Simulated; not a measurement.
Fr VIII, configuration [Hg] (the NIST ground configuration). Calculated with a radial shooting solver on a logarithmic mesh with Libxc functionals: scalar-relativistic Kohn-Sham, LB94 model potential, spin-polarised, spherical densities, finite nucleus; Fermi nuclear charge, rms radius 5.6951 fm.

Radial electron density D(r) = 4 pi r^2 rho(r):

r (bohr),D(r) (e/bohr)
0.0006681,9.393
0.0007715,11.54
0.000891,14.13
0.001029,17.25
0.001188,20.96
0.001373,25.36
0.001585,30.53
0.001816,36.17
0.002097,43.00
0.002422,50.72
0.002797,59.30
0.00323,68.62
0.003731,78.47
0.004309,88.53
0.004976,98.36
0.005747,107.4
0.006637,115.0
0.007665,120.5
0.008852,123.4
0.01022,123.5
0.01181,120.9
0.01363,116.6
0.01575,112.1
0.01804,109.4
0.02083,110.4
0.02406,116.8
0.02779,128.5
0.03209,143.7
0.03706,158.3
0.0428,167.2
0.04943,166.8
0.05709,157.3
0.06593,143.5
0.07614,133.7
0.08794,134.4
0.1016,145.2
0.1173,157.2
0.1355,158.2
0.1564,142.3
0.1792,118.2
0.207,98.24
0.239,94.80
0.2761,104.2
0.3188,111.1
0.3682,103.1
0.4252,81.35
0.4911,57.36
0.5672,41.20
0.655,34.21
0.7564,31.24
0.8736,27.36
1.009,21.43
1.165,14.91
1.346,9.380
1.554,5.405
1.78,2.924
2.056,1.326
2.375,0.4917
2.743,0.1401
3.167,0.02892
3.658,0.004075
4.224,0.0003684

D(r) has 4 maxima, at r = 0.00951, 0.0456, 0.127, 0.321 bohr, and minima at 0.0188, 0.0812, 0.228 bohr, inside which lie 1.85, 10.94, 30.11 electrons.

The calculation behind this took 3.4 s of wall time on one thread (processor not recorded).
